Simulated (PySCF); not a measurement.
C$_{4}$H$_{13}$AlN$_{2}$, singlet, at a GFN2-xTB geometry (such geometries of metal compounds can be far from the true shape), atoms displaced at random by about 0.03 Å a coordinate. Base run: TPSS/STO-3G, gradient (PySCF).

PySCF was given this input:
```python
from pyscf import gto, scf, dft

mol = gto.Mole()
mol.atom = '''
    Al    0.634114   -0.222681    0.022409
    C     2.323307   -0.640936    1.039160
    H     2.189969   -1.388495    1.875740
    H     2.706413    0.244857    1.597307
    H     3.101828   -1.014247    0.457395
    N     0.423286   -0.949911   -1.553082
    C    -0.642153   -1.272933   -2.494381
    H     1.360939   -1.217704   -2.051812
    H    -0.634841   -2.334097   -2.740339
    H    -0.552939   -0.697582   -3.436075
    H    -1.577337   -0.986401   -1.975226
    N    -0.648562    0.776269    0.686264
    C    -1.736930    1.409784    0.019183
    C    -0.744777    1.049884    2.228258
    H    -2.752950    1.090421    0.345045
    H    -1.761065    2.540469    0.138748
    H    -1.660105    1.198908   -1.056392
    H    -0.739616    2.150937    2.311965
    H    -1.690146    0.735350    2.603248
    H     0.107769    0.639209    2.688762
'''
mol.basis = 'sto-3g'
mol.charge = 0
mol.spin = 0
mol.verbose = 4
mol.build()

mf = dft.RKS(mol)
mf.xc = 'tpss'
mf.kernel()
g = mf.nuc_grad_method()
grad = g.kernel()
```

The coordinate followed is x of atom 20.

Each row names what was changed in the base input (with any setting that the change needs).

| change | dE/dx (Eh/bohr) | net force (Eh/bohr) |
|---|---|---|
| base | -0.031193 | 0.000068 |
| finite difference step (bohr) = 1e-4; conv_tol = 1e-11 | -0.031191 | - |
| grids.level = 5; grid_response = off | -0.031192 | 0.000009 |
| finite difference step (bohr) = 0.05; conv_tol = 1e-11 | -0.031443 | - |
| finite difference step (bohr) = 1e-5; conv_tol = 1e-11 | -0.031191 | - |
| grids.level = 1; grid_response = off | -0.031195 | 0.000608 |
| grids.level = 5; grid_response = on | -0.031194 | 0.000000 |
| grids.level = 1; grid_response = on | -0.031181 | 0.000000 |
| density fitting = on; auxbasis_response = off | -0.031229 | 0.000759 |
| finite difference step (bohr) = 0.01; conv_tol = 1e-11 | -0.031201 | - |
| finite difference step (bohr) = 1e-3; conv_tol = 1e-11 | -0.031191 | - |
| grid_response = on | -0.031191 | 0.000000 |

The net force is zero for an exact gradient.
